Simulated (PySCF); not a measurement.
**Tm(NC)3 relaxed at several levels**

Computed with PySCF 2.14.0, def2-SVP on the ligands, density fitting, scalar-relativistic core potentials, no spin-orbit coupling, vacuum. Each row is relaxed at its own level from the same template. Distances are means of the shortest metal–ligand contacts, charges and spins Mulliken's; removal energies are rigid, with the ligand's formal charge and no counterpoise, so too large; for an anion taken off a cation in vacuum most of it is the attraction of opposite charges, and multiply charged cations can part far more cheaply with an electron moved from ligand to metal. lcecp potentials hold a fixed number of 4f electrons in the core, out of states, spins and gaps. Ligands: NC cyanide bound by N.

```tsv
level	basis on the metal	point group	M–NC (Å)	charge on M (e)	removal of one NC (eV)	strongest infrared band, degenerate modes summed (cm⁻¹)	unstable modes (below −25 cm⁻¹)
BP86	lcecp-1-SVP with ECP58	D3h	2.169	1.19	9.11	2030	0 (lowest -16 cm⁻¹, within noise)
```

Question: What does the calculation give for B3LYP, lcecp-1-SVP with ECP58?

Answer: point group: D3h, M–NC (Å): 2.171, charge on M (e): 1.28, removal of one NC (eV): 9.23, strongest infrared band, degenerate modes summed (cm⁻¹): 2110, unstable modes (below −25 cm⁻¹): 0.
```xyz
7

Tm    0.0000    0.0000    0.0000
N     2.1711    0.0000    0.0000
C     3.3596    0.0000    0.0000
N    -1.0856    1.8802    0.0000
C    -1.6798    2.9095    0.0000
N    -1.0855   -1.8802    0.0000
C    -1.6798   -2.9095    0.0000
```

Members with unstable modes aren't minima as they stand: saddle points kept by symmetry or, where the modes are soft, flat surfaces and noise. One start shape was tried for each, so a minimum needn't be the lowest isomer.

Cost: 8 timed runs behind this (inputs of 7 atoms) took 0.9 to 90 s of wall time each (median 28 s), on 2 threads of Arm Neoverse V1 or Intel Xeon at 2.7 GHz. The hosts were shared with other jobs, which can slow a run.
